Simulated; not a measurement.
Kinetic energies: the exact non-interacting value of the Kohn-Sham orbitals and orbital-free approximations, as 100 (|E| - |E exact|)/|E exact|, negative where the magnitude is too small. Species: Cn [Rn] 5f14 6d10 7s2; Re+ [Xe] 4f14 5d5 6s1; Hg [Hg]. Calculated with a radial shooting solver on a logarithmic mesh with Libxc functionals: non-relativistic Kohn-Sham, exchange-only LDA, spin-polarised, spherical densities, point nucleus. Every spin shell is full or empty, so the densities are truly spherical. Functionals are evaluated on that one density, not self-consistently.

functional            Cn      Re+       Hg
exact (hartree)  40918.2  15772.5  18395.9
Thomas-Fermi       -4.13    -4.75    -4.62
von Weizsacker    -68.42   -63.81   -64.62
TF + vW           +27.45   +31.44   +30.76
TF + vW/9          -0.62    -0.73    -0.69
TF + vW/5          +2.18    +2.49    +2.45
LC94               +0.04    -0.02    +0.01
APBEK              +0.05    +0.01    +0.04
revAPBEK           +0.16    +0.15    +0.17
Perdew 92          -0.62    -0.72    -0.68
Thakkar            -0.87    -0.80    -0.79
Pearson            -0.74    -0.89    -0.84
LKT               +14.02   +16.27   +15.89
PG1               +10.89   +12.68   +12.38
DePristo-Kress     -0.20    -0.23    -0.21

Timing: 3 timed runs behind this took 0.25 to 0.31 s of wall time each, on one thread (processor not recorded).
